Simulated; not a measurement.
Results of a calculation; reference values are marked as such.
Species: Bh4+. Configuration: [Rn] 5f14 6d3.

Code: a radial shooting solver on a logarithmic mesh with Libxc functionals. Model: Dirac Kohn-Sham, BLYP, spin-unpolarised, spherical densities, finite nucleus; open shells fill j = l - 1/2 first; Fermi nuclear charge, rms radius 5.97 fm (estimated from 0.836 A^(1/3) + 0.57 fm).

Energy parts (eV):
| part | energy |
|---|---|
| total | -1137194.28 |
| kinetic | 1547330.63 |
| electron-nucleus | -3074856.32 |
| Hartree | 407776.24 |
| exchange-correlation | -17444.84 |

Orbitals (lengths in bohr, moments of r in powers of bohr; <r^-3> diverges for s and p1/2):
orbital,occ.,eigenvalue (eV),<r>,<r^-3>,<r^4>,small-component weight
1s1/2,2,-169300.2,0.01070,-,8.337e-08,1.83e-01
2s1/2,2,-33677.03,0.04394,-,0.00001033,4.47e-02
2p1/2,2,-32738.23,0.03454,-,5.526e-06,4.52e-02
2p3/2,4,-24345.99,0.04705,62100,0.00001445,3.52e-02
3s1/2,2,-8928.161,0.1157,-,0.0003693,1.56e-02
3p1/2,2,-8476.433,0.1074,-,0.0003014,1.57e-02
3p3/2,4,-6468.883,0.1297,16500,0.0006032,1.27e-02
3d3/2,4,-5759.903,0.1108,2981,0.0003668,1.26e-02
3d5/2,6,-5397.511,0.1171,2063,0.0004400,1.20e-02
4s1/2,2,-2505.498,0.2487,-,0.007022,6.01e-03
4p1/2,2,-2288.370,0.2446,-,0.006841,5.92e-03
4p3/2,4,-1727.213,0.2860,4726,0.01250,4.79e-03
4d3/2,4,-1387.391,0.2780,827.4,0.01207,4.56e-03
4d5/2,6,-1292.512,0.2894,553.5,0.01404,4.32e-03
4f5/2,6,-845.2422,0.2696,148.0,0.01203,3.97e-03
4f7/2,8,-817.8922,0.2749,135.3,0.01291,3.87e-03
5s1/2,2,-644.5270,0.4972,-,0.1066,2.20e-03
5p1/2,2,-550.3493,0.5078,-,0.1188,2.09e-03
5p3/2,4,-395.9346,0.5919,1291,0.2190,1.64e-03
5d3/2,4,-258.4804,0.6344,199.8,0.3087,1.40e-03
5d5/2,6,-236.1150,0.6612,130.7,0.3648,1.31e-03
6s1/2,2,-137.4076,1.053,-,2.162,5.91e-04
6p1/2,2,-106.1805,1.140,-,3.068,5.02e-04
5f5/2,6,-78.6489,0.8187,23.16,1.108,8.59e-04
6p3/2,4,-77.9278,1.376,221.3,6.530,3.44e-04
5f7/2,8,-74.5448,0.8402,20.65,1.241,8.21e-04
6d3/2,3,-43.0616,1.788,21.31,20.25,1.96e-04
6d5/2,0,-40.7348,1.878,13.48,24.48,1.77e-04

The highest occupied level is 6d3/2 at -43.062 eV. For comparison, the ionisation energy in NIST's Atomic Spectra Database is 49.0 eV (semi-empirical). In exact Kohn-Sham theory the highest level is minus the ionisation energy, but local and semilocal functionals leave it too shallow, through self-interaction and a potential that decays too fast; potentials with the right tail come closer.

Beside tabulated values, note that spin-unpolarised runs miss the spin-polarisation part of the exchange energy of open shells.

Cost: the calculation behind this took 0.21 s on one thread (processor not recorded).
